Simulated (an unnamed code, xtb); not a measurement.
One start relaxed at several levels (xtb for GFN2-xTB, else the unnamed code in def2-TZVP; the unnamed code runs restricted): C2H9ClSi2 (intended: SMILES C[SiH2][Si@@H](C)Cl), H7 moved onto Si2.

```xyz
14

C      0.7774     1.2509    -1.5750
Si    -0.5536    -0.0243    -1.2849
Si    -0.7258    -0.4193     0.9050
C      0.9126    -1.0383     1.5491
Cl    -1.2370     1.3552     1.8906
H      0.8629     1.4549    -2.6619
H     -0.4617     0.9392    -0.1787
H      0.5139     2.1873    -1.0416
H     -1.8371     0.4804    -1.7940
H     -0.1988    -1.2703    -1.9800
H     -1.7635    -1.4335     1.1422
H      1.6927    -0.2691     1.3744
H      0.8293    -1.2409     2.6365
H      1.1888    -1.9724     1.0182
```
Charge 0, spin multiplicity 1.

Bonds are judged by distance (1.2 times the sum of covalent radii, 1.32 for bridging hydrogen, 1.5 where pieces are held stiffly; atoms across a flat four-ring of two O, N, S or halogen bridges, and doubly bridged s-block atoms, are not joined).

```tsv
level	first stationary point	lowering from it (kcal/mol)	final structure	point group	Cl–Si bonds (Å)	C–Si bonds (Å)	Si–Si bonds (Å)	lowest mode (cm⁻¹)	rough cost (core-s, shared machine)
GFN2-xTB	very flat minimum (lowest mode 7 cm⁻¹; its symmetry is not resolved)	0.0	complex of CH5ClSi + CH4Si (closest contact C···H 2.5 Å), C=[SiH2].C[SiH2]Cl	C1	2.021	1.749 to 1.890	-	7	-
PBE	minimum	0.0	the intended structure (H7 back on C1)	C1	2.096	1.879 to 1.888	2.355	39	500
PBE0	minimum	0.0	the intended structure (H7 back on C1)	C1	2.080	1.867 to 1.876	2.345	39	900
```

GFN2-xTB: Another start of this set ends 33.4 kcal/mol lower at this level (the intended structure, SMILES C[SiH2][Si@@H](C)Cl; C1).
GFN2-xTB: Distances between the pieces and their soft modes are only loosely converged.
